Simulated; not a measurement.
Polarisability of the lawrencium ion Lr+, [Rn] 5f14 7s2, at imaginary frequency. Method: non-relativistic Kohn-Sham, LDA (Slater exchange, Perdew-Wang correlation), spin-unpolarised, spherical densities, point nucleus; relativity is left out, which matters for an element this heavy; computed with a radial shooting solver on a logarithmic mesh with Libxc functionals. Response by self-consistent Sternheimer equations with the Hartree and adiabatic LDA kernel.

w (hartree),alpha1(iw) (bohr^3)
0.00266,92.54
0.0143,91.82
0.0360,88.01
0.0697,77.67
0.118,60.21
0.186,40.93
0.280,25.76
0.413,16.07
0.605,10.32
0.892,6.763
1.35,4.328
2.12,2.561
3.59,1.321
6.94,0.5250
17.5,0.1209

Static values: alpha1 = 92.57 bohr^3 (13.72 angstrom^3; uncoupled 179.5). C6 = 1119, triple-dipole C9 = 73240 atomic units. One-pole (London) frequency 4 C6 / (3 alpha1^2) = 0.174 hartree, against 0.361 for minus the highest occupied eigenvalue. The dipole shielding factor is 0.990, as the force sum rule N/Z = 0.990 demands.

Timing: the calculation behind this needed 1.3 s (wall time) on one thread (processor not recorded).
